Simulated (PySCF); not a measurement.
Here is a job for PySCF.
```python
from pyscf import gto, scf, dft, tdscf

mol = gto.Mole()
mol.atom = '''
    Si   -1.20999524    0.03846330    0.39966471
    O    -1.32116025    1.60352272    0.78392258
    Se    0.89503003   -0.43505102   -0.40515240
    H    -1.41286140   -0.61634235    1.67613236
    H    -2.07905250   -0.35026730   -0.70042245
    H    -1.03458639    2.30788652    0.20689369
    H     1.60469457    0.08378963    0.72589132
'''
mol.basis = '6-31g'
mol.verbose = 4
mol.build()

mf = dft.RKS(mol)
mf.xc = 'bhandhlyp'
mf.kernel()
td = mf.TDA()
td.nstates = 5
td.kernel()
td.analyze()
```

### Question
What is the computed excitation energies found (BHANDHLYP/6-31G, TDA (PySCF))?

### Answer
6.38, 6.71, 7.18, 7.85, 8.37 eV

### Question
What is the computed nuclear repulsion energy (BHANDHLYP/6-31G, TDA)?

### Answer
246.3624 Eh

### Question
Roughly what does it cost on one core?

### Answer
about 25 core-seconds (a rough figure).
